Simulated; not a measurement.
All-electron atom: Pu XVI in [Xe] 4f14 5d10 6s1. Method: Dirac Kohn-Sham, LDA (Slater exchange, Perdew-Wang correlation), spin-unpolarised, spherical densities, finite nucleus; Fermi nuclear charge, rms radius 5.8948 fm; computed with a radial shooting solver on a logarithmic mesh with Libxc functionals.

Radial electron density D(r) = 4 pi r^2 rho(r):

```
   r/bohr * D(r) (the largest magnitude, 182, reaches the edge; | marks zero)
 0.001452 |           *
 0.001921 |                *
 0.002562 |                      *
 0.003389 |                             *
 0.004521 |                                   *
 0.005981 |                                         *
 0.007978 |                                            *
  0.01064 |                                           *
  0.01408 |                                       *
  0.01878 |                                      *
  0.02484 |                                           *
  0.03314 |                                                    *
   0.0442 |                                                      *
  0.05848 |                                               *
  0.07799 |                                             *
   0.1032 |                                                    *
   0.1376 |                                                *
   0.1836 |                                  *
   0.2429 |                                    *
    0.324 |                                   *
   0.4286 |                    *
   0.5717 |            *
   0.7564 |         *
    1.009 |    *
    1.346 |*
     1.78 *
    2.375 *
    3.142 *
```

D(r) has 4 maxima, at r = 0.00850, 0.0408, 0.114, 0.283 bohr, and minima at 0.0175, 0.0720, 0.202 bohr, inside which lie 2.07, 10.89, 30.18 electrons.

Time and hardware: the calculation behind this took 0.22 s (wall time) on one thread (processor not recorded).
